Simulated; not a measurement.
Charge is removed step by step from the 5s1/2 level of Ac26+, starting from [Kr] 4d10 4f14 5s2 5p1. All-electron calculation, Dirac Kohn-Sham, PBE, spin-unpolarised, spherical densities, finite nucleus; open shells are shared between the two j in proportion to 2j + 1; Fermi nuclear charge, rms radius 5.6697 fm. Program: a radial shooting solver on a logarithmic mesh with Libxc functionals.

removed (e)  E - E(0) (eV)  eigenvalue (eV)  E minus straight line (eV)
0                    0.000          -849.15                       0.000
0.1                 85.086          -852.58                      -1.548
0.2                 170.52          -856.01                      -2.752
0.3                 256.29          -859.45                      -3.613
0.4                 342.41          -862.89                      -4.131
0.5                 428.87          -866.33                      -4.304
0.6                 515.67          -869.77                      -4.133
0.7                 602.82          -873.22                      -3.617
0.8                 690.32          -876.67                      -2.756
0.9                 778.16          -880.12                      -1.551
1                   866.34          -883.58                       0.000

Removing the whole electron costs 866.34 eV by Delta-SCF, against 849.15 eV from minus the eigenvalue at the starting occupation. Slater's transition state (half an electron removed) gives 866.33 eV. Integrating minus the eigenvalue over the occupation (Janak's theorem) gives 866.34 eV. The mean slope of the eigenvalue, de/dn, is 34.4 eV per electron.

Run times: 11 timed runs behind this took 0.17 s of wall time each, on one thread (processor not recorded).
